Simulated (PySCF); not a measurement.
Several orderings of computed values.

Each SMILES stands for a single optimised conformer of the isolated species, non-relativistic unless stated. Electronic properties by PySCF.

Dipoles, sizes and rotational constants follow the conformer. The torsions of the flexible species, by atom-mapped SMILES:
- `[CH2:1]=[C:2]([CH2:3][Cl:4])[C:5]([CH3:6])=[O:7]`: C1–C2–C3–Cl4 0°, C1–C2–C5–C6 0°
- `[CH2:1]=[CH:2][C@@H:3]1[CH:4]=[CH:5][O:6][C@@H:7]1[CH3:8]`: C1–C2–C3–C4 -128°
- `[CH3:1][O:2][C:3]1([CH3:4])[CH2:5][O:6][CH2:7]1`: C1–O2–C3–C4 -61°
- `[CH3:1][CH2:2][C@@H:3]([CH3:4])[O:5][CH:6]=[O:7]`: C1–C2–C3–C4 175°, C2–C3–O5–C6 150°, C3–O5–C6–O7 0°
- `[CH2:1]=[C:2]([CH3:3])[CH2:4][CH:5]([Cl:6])[Cl:7]`: C1–C2–C4–C5 -114°, C2–C4–C5–Cl6 60°
- `[CH3:1][CH2:2][CH2:3][C:4](=[O:5])[O:6][CH3:7]`: C1–C2–C3–C4 -65°, C2–C3–C4–O5 -60°, C3–C4–O6–C7 -179°

The conformers of `CO[C@H]1CCCO1` and `C=C[C@H]1C=COCC1` aren't listed.

(1) Rank by static isotropic polarisability, lowest first (PBE0/def2-SVPD at GFN2-xTB geometries).
A. `C=C(C)CC(Cl)Cl`
B. `CC[C@@H](C)OC=O`
C. `COC1(C)COC1`
D. `C#CC=C=C`
E. `C=C[C@@H]1C=CO[C@@H]1C`
F. `C=C(CCl)C(C)=O`

(2) By how much do the two ends of that ranking differ?

(3) Rank by lowest singlet excitation, lowest first (TDDFT PBE0/def2-SVPD at GFN2-xTB geometries).
A. `C=C[C@@H]1C=CO[C@@H]1C`
B. `C1CC[C@H](OC)O1`
C. `C=C(CCl)C(C)=O`
D. `C#CC=C=C`
E. `C=C(C)CC(Cl)Cl`
F. `CC[C@@H](C)OC=O`
G. `COC1(C)COC1`

(4) Rank by smallest rotational constant, lowest first (GFN2-xTB).
A. `COC1(C)COC1`
B. `CC[C@@H](C)OC=O`
C. `C(C=C=C)#C`
D. `C=C(CCl)C(C)=O`

(5) Give the two extremes of that set in cm⁻¹.

(6) Rank by HOMO energy, highest first (PBE0/def2-SVPD at GFN2-xTB geometries).
A. `CC[C@@H](C)OC=O`
B. `C=C(CCl)C(C)=O`
C. `C=C(C)CC(Cl)Cl`
D. `C#CC=C=C`
E. `C1=C[C@@H](CCO1)C=C`

(7) Rank by electronic spatial extent ⟨r²⟩ about the centre of nuclear charge, highest first (PBE0/def2-SVPD at GFN2-xTB geometries).
A. `C=C(C)CC(Cl)Cl`
B. `CCCC(=O)OC`
C. `C#CC=C=C`
D. `C=C[C@@H]1C=CO[C@@H]1C`
E. `C=C(CCl)C(C)=O`

(8) Rank by lowest triplet excitation (Tamm–Dancoff), lowest first (TDA PBE0/def2-SVPD at GFN2-xTB geometries).
A. `C#CC=C=C`
B. `C=C(C)CC(Cl)Cl`
C. `O=CO[C@H](C)CC`
D. `C=C[C@@H]1C=CO[C@@H]1C`
E. `COC1(C)COC1`
F. `C=C(CCl)C(C)=O`
G. `CO[C@H]1CCCO1`

(9) Give the two extremes of that set in kJ/mol.

## Answers

(1) D (63.0 au), C (66.8 au), B (68.4 au), F (76.7 au), E (84.3 au), A (88.8 au).

(2) By 25.8 au, between `C=C(C)CC(Cl)Cl` and `C#CC=C=C`.

(3) C (3.81 eV), A (5.23 eV), D (5.34 eV), F (5.96 eV), E (6.32 eV), G (6.86 eV), B (7.15 eV).

(4) D (0.959 GHz), B (1.457 GHz), A (1.911 GHz), C (2.464 GHz).

(5) `C=C(CCl)C(C)=O`: 0.0320 cm⁻¹; `C#CC=C=C`: 0.0822 cm⁻¹.

(6) E (-6.47 eV), D (-7.07 eV), C (-7.55 eV), B (-7.72 eV), A (-8.25 eV).

(7) A (1301 bohr²), E (1139 bohr²), D (964 bohr²), B (905 bohr²), C (489 bohr²).

(8) F (3.28 eV), A (3.63 eV), D (3.96 eV), B (4.29 eV), C (5.37 eV), E (6.53 eV), G (7.04 eV).

(9) `C=C(CCl)C(C)=O`: 316 kJ/mol; `CO[C@H]1CCCO1`: 679 kJ/mol.

Run times: 9 timed runs behind this (TDDFT PBE0/def2-SVPD; inputs of 9 to 18 atoms) needed 12 to 56 s of wall time each (median 38 s), on one thread of various Arm Neoverse and Intel Xeon processors. The hosts were shared, so the times are rough.
